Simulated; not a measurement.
A set of 12 reactions (redistribution), with CCSD(T)/CBS values in kJ/mol:

```tsv
reaction	ΔE
`N[SiH2][O][GeH2][NH2]` + `N[SiH](O)[Si](N)(O)O` → `[NH2][GeH2][Si](N)(O)O` + `N[SiH2]O[SiH](N)O`	-96.0
`C[B]([GeH3])[AlH][F]` + `CB(O)F` → `O[B](F)[AlH][F]` + `C[B](C)[GeH3]`	9.0
`[SiH3][CH2][SnH2][Cl]` + `[CH3][SnH2][SeH]` → `[Cl][SnH2][SeH]` + `[CH3][SnH2][CH2][SiH3]`	7.6
`CB/C=C/[SiH3]` + `CCS[SiH2]C` → `CBSCC` + `C[SiH2]/C=C/[SiH3]`	-23.3
`N[SiH](O)[SbH2]` + `C[SiH2][SiH](C)Cl` → `C[SiH2][SiH](N)O` + `C[SiH](Cl)[SbH2]`	1.4
`C[CH2][In]([Cl])[Cl]` + `FC1=C(Cl)[SiH2]1` → `C[CH2][In]([F])[Cl]` + `ClC1=C(Cl)[SiH2]1`	17.5
`[NH2][Ge][F]` + `S[SiH2][SnH3]` → `[F][Ge][SH]` + `N[SiH2][SnH3]`	-3.3
`CB(O)[SiH3]` + `[SiH3][SiH2]I` → `CB(O)[SiH2]I` + `[SiH3][SiH3]`	-4.0
`C[O][Al]([SH])[SH]` + `[NH2][InH][Cl]` → `[NH2][Al]([SH])[SH]` + `C[O][InH][Cl]`	28.3
`[F][SnH2][Br]` + `N[CH](O)[GeH2][F]` → `[NH2][SnH2][Br]` + `O[CH](F)[GeH2][F]`	72.2
`C#C[O][SbH2]` + `F[SiH2]OP` → `P[O][SbH2]` + `C#CO[SiH2]F`	25.5
`C[B]([GeH3])[AlH][F]` + `OB(F)O[SiH3]` → `C[B](F)[GeH3]` + `O[B](O[SiH3])[AlH][F]`	10.2
```

Gas-phase electronic energies from the program, PBE0-D4/def2-TZVP geometries. CBS: MP2 limit from def2 TZ/QZ plus the TZ coupled-cluster correction, frozen cores. This one scheme is used for every species. Double bonds are as drawn, so ΔE can hold a change between cis and trans. DFT in def2-TZVPP. B3LYP here is the variant with VWN-RPA as its local correlation; programs differ in this. def2 core potentials past Kr. For Br, Ge, I, In, Sb, Se, Sn outer-core shells are correlated without core-valence functions, which leaves a few kJ/mol of doubt a bond. Scalar relativity is left out up to krypton. Each species was taken in one conformer, which may not be the lowest.

(1) Give the mean, mean absolute and largest difference (level minus CCSD(T)/CBS, kJ/mol) for: PBE-D4, PBE0-D4, B3LYP-D4, ωB97M-V, B2PLYP, PBE, PBE0, B3LYP, MP2/def2-TZVPP, SCS-MP2/def2-TZVPP, MP2/def2-QZVPP, SCS-MP2/def2-QZVPP, HF/CBS(def2), CCSD/CBS(def2). (Estimate.)

The largest T1 diagnostic in the set is 0.016, for `C[O][InH][Cl]` (customary mark 0.02).

CCSD(T)/CBS is a level of theory with its own doubt, and the functionals carry their triple-zeta basis error, so these figures describe this set and don't rank the functionals.

## Answers

(1) The program gave:
| level | mean | mean absolute | largest |
| --- | --- | --- | --- |
| PBE-D4 | -1.1 | 3.7 | -11.7 |
| PBE0-D4 | 0.8 | 2.4 | 9.2 |
| B3LYP-D4 | -0.4 | 2.7 | -6.4 |
| ωB97M-V | 0.0 | 2.8 | 9.2 |
| B2PLYP | -0.3 | 2.2 | -4.6 |
| PBE | -1.1 | 3.9 | -11.5 |
| PBE0 | 0.8 | 2.7 | 10.0 |
| B3LYP | -0.3 | 3.1 | -7.5 |
| MP2/def2-TZVPP | -0.2 | 1.8 | 4.1 |
| SCS-MP2/def2-TZVPP | 0.2 | 1.8 | -4.6 |
| MP2/def2-QZVPP | -0.4 | 1.3 | -7.0 |
| SCS-MP2/def2-QZVPP | 0.1 | 1.2 | -4.2 |
| HF/CBS(def2) | 4.4 | 6.5 | 24.3 |
| CCSD/CBS(def2) | 0.9 | 1.2 | 3.6 |

Wall times of runs on species here (4 to 15 atoms): PBE-D4/def2-TZVPP single point (47 runs), 0.8 to 14 s each on 2 to 4 threads, plus one NVIDIA H100 GPU for 7 of the runs; B97M-V/def2-TZVPP single point (32 runs), 2.5 to 36 s each on 2 to 4 threads; MP2/def2-QZVPP single point (44 runs), 3.1 to 63 s each on 2 to 4 threads, plus one NVIDIA H100 GPU for 9 of the runs; PBE0-D4/def2-TZVP vibrational analysis (32 runs), 18 s to 4.3 min each on 2 to 4 threads, plus one NVIDIA H100 GPU for one of the runs. They ran on various AMD EPYC, Arm Neoverse and Intel Xeon processors (where recorded). Some hosts and some GPUs were shared, so the times are rough. The program was a development build.
